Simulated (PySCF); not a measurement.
All values below come from PBE-D3(BJ)/def2-TZVP // PBE0-D3(BJ)/def2-TZVP (PySCF). Isolated molecules, 0 K electronic values unless said otherwise. One relaxed conformer stands for a flexible species; it need not be the lowest. 

Reference species (SMILES): `NCC=C` (neutral, multiplicity 1).

HOMO–LUMO gap: 4.89 eV

Changed species: `C(/C)=C/N`.

**Question.** Predict the effect on the HOMO–LUMO gap.

**Answer.** the HOMO–LUMO gap decreases by 0.09 eV, to 4.80 eV.
